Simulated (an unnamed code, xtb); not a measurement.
Bond length: GFN2-xTB against PBE0 for 10 species with C–H bonds (Å; each level at its own relaxed geometries; xtb for GFN2-xTB; the unnamed code for the rest; where no basis is named, def2-TZVP; DFT functionals carry a dispersion term only where D3 is named).

| species | quantity | GFN2-xTB |
|---|---|---|
| BH3(SMe2), singlet | mean C–H bond | 1.085 |
| C2H6F2Si (SMILES C[SiH2]C(F)F), singlet | mean C–H bond | 1.090 |
| CH10Si3 (SMILES C[SiH]([SiH3])[SiH3]), singlet | mean C–H bond | 1.087 |
| C2H10Ge2 (SMILES [CH3][GeH2][CH2][GeH3]), singlet | mean C–H bond | 1.088 |
| CH12Si4 (SMILES C[Si]([SiH3])([SiH3])[SiH3]), singlet | mean C–H bond | 1.087 |
| CH4Cl2Si (SMILES C[SiH](Cl)Cl), singlet | mean C–H bond | 1.087 |
| Ge(CH3)3(OH), singlet | mean C–H bond | 1.086 |
| BH3(HNMe2), singlet | mean C–H bond | 1.090 |
| CH2Cl2Si, C=[Si](Cl)Cl (C2v), singlet | mean C–H bond | 1.074 |
| C2H8GaN (SMILES C[CH2][GaH][NH2]), singlet | mean C–H bond | 1.093 |

Question: Predict the sign and size of the difference between GFN2-xTB and PBE0 for these rows.

Answer: Over these rows GFN2-xTB lies above PBE0 in 0 and below it in 9. Mean signed difference -0.004 Å (median -0.005), mean absolute 0.004 Å. Range: -0.008 (CH2Cl2Si, C=[Si](Cl)Cl (C2v), singlet) to +0.000 (BH3(HNMe2), singlet); nearest: BH3(HNMe2), singlet.

```json
[
 {"species": "BH3(SMe2), singlet", "quantity": "mean C–H bond", "GFN2-xTB": "1.085", "PBE": "1.097", "PBE0": "1.090", "GFN2-xTB − PBE0": "-0.005"},
 {"species": "C2H6F2Si (SMILES C[SiH2]C(F)F), singlet", "quantity": "mean C–H bond", "GFN2-xTB": "1.090", "PBE": "1.100", "PBE0": "1.093", "GFN2-xTB − PBE0": "-0.003"},
 {"species": "CH10Si3 (SMILES C[SiH]([SiH3])[SiH3]), singlet", "quantity": "mean C–H bond", "GFN2-xTB": "1.087", "PBE": "1.099", "PBE0": "1.092", "GFN2-xTB − PBE0": "-0.006"},
 {"species": "C2H10Ge2 (SMILES [CH3][GeH2][CH2][GeH3]), singlet", "quantity": "mean C–H bond", "GFN2-xTB": "1.088", "PBE": "1.099", "PBE0": "1.092", "GFN2-xTB − PBE0": "-0.003"},
 {"species": "CH12Si4 (SMILES C[Si]([SiH3])([SiH3])[SiH3]), singlet", "quantity": "mean C–H bond", "GFN2-xTB": "1.087", "PBE": "1.099", "PBE0": "1.092", "GFN2-xTB − PBE0": "-0.005"},
 {"species": "CH4Cl2Si (SMILES C[SiH](Cl)Cl), singlet", "quantity": "mean C–H bond", "GFN2-xTB": "1.087", "PBE": "1.099", "PBE0": "1.092", "GFN2-xTB − PBE0": "-0.006"},
 {"species": "Ge(CH3)3(OH), singlet", "quantity": "mean C–H bond", "GFN2-xTB": "1.086", "PBE": "1.098", "PBE0": "1.092", "GFN2-xTB − PBE0": "-0.006"},
 {"species": "BH3(HNMe2), singlet", "quantity": "mean C–H bond", "GFN2-xTB": "1.090", "PBE": "1.097", "PBE0": "1.090", "GFN2-xTB − PBE0": "0.000"},
 {"species": "CH2Cl2Si, C=[Si](Cl)Cl (C2v), singlet", "quantity": "mean C–H bond", "GFN2-xTB": "1.074", "PBE": "1.089", "PBE0": "1.082", "GFN2-xTB − PBE0": "-0.008"},
 {"species": "C2H8GaN (SMILES C[CH2][GaH][NH2]), singlet", "quantity": "mean C–H bond", "GFN2-xTB": "1.093", "PBE": "1.102", "PBE0": "1.095", "GFN2-xTB − PBE0": "-0.002"}
]
```

PBE0 is itself an approximate functional, so these are differences between two approximations. How the rows were picked: each rests on the lowest structure that PBE0 found for a species, here main-group singlets alone whose bonds of this kind lie within 0.06 Å of each other, and only if it has the bonds drawn (isomer and cluster sets apart). 195 such values of this class stand on points that pass the checks (modes over 15 cm⁻¹, clear bonding, no singlet with degenerate open orbitals and, where defined, T1 under 0.022 for singlets or 0.03 for open shells and <S²> within 0.1 of the pure value); species with a large T1 in CCSD(T) are not taken. For 132 of them GFN2-xTB reaches like points (same bonds, angles within 12°, torsions within 30°, angle sums at three-coordinate atoms within 8°) that pass too; the other 63 are left out, so the spread may be understated. These 10, one a species, are a random draw from those not tabulated elsewhere. Differences are taken before rounding.
